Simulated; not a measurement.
Reactions of C₄H₇FSi (`C=C=C[SiH](C)F`).

Calculated with an electronic-structure code (gas phase, PBE0-D4/def2-TZVP geometries, no zero-point term in ΔE). CCSD(T)/CBS adds triple-zeta CCSD(T) − MP2 to the extrapolated MP2 energy (def2 sets, frozen cores). This one scheme is used for every species. For Ge, Se outer-core shells are correlated without core-valence functions, which leaves a few kJ/mol of doubt a bond. Scalar relativity is left out up to krypton. One conformer a species, not always the lowest.

(1) Order these by ΔE at CCSD(T)/CBS, lowest first. (An estimate is asked.)
A. `C=C=C[SiH](C)F` + H₂Se → `C[SiH](F)[SeH]` + `C=C=C`
B. `C=C=C[SiH](C)F` + NH₃ → `C=C=CN` + `C[SiH2]F`
C. `C=C=C[SiH](C)F` + `NC[CH2][GeH3]` → `C[SiH](F)CN` + `C=C=C[CH2][GeH3]`
D. `C=C=C[SiH](C)F` + `N[SiH](O)O` → `C[SiH](F)N[SiH](O)O` + `C=C=C`
E. `C=C=C[SiH](C)F` + PH₃ → `C[SiH](F)P` + `C=C=C`
F. `C=C=C[SiH](C)F` + `OCB[SiH3]` → `C[SiH](F)B[SiH3]` + `C=C=CCO`

Largest T1 diagnostic: 0.013, for PH₃.

Results:

(1) D (-59.7 kJ/mol), A (-47.6 kJ/mol), E (+3.7 kJ/mol), C (+26.1 kJ/mol), F (+65.5 kJ/mol), B (+90.1 kJ/mol).

Wall times of runs on species here: PBE0-D4/def2-TZVP vibrational analysis (12 runs), 4.5 s to 3.1 min each. They ran on 2 to 4 threads of various AMD EPYC and Arm Neoverse processors (where recorded). Some shared hosts; development build.
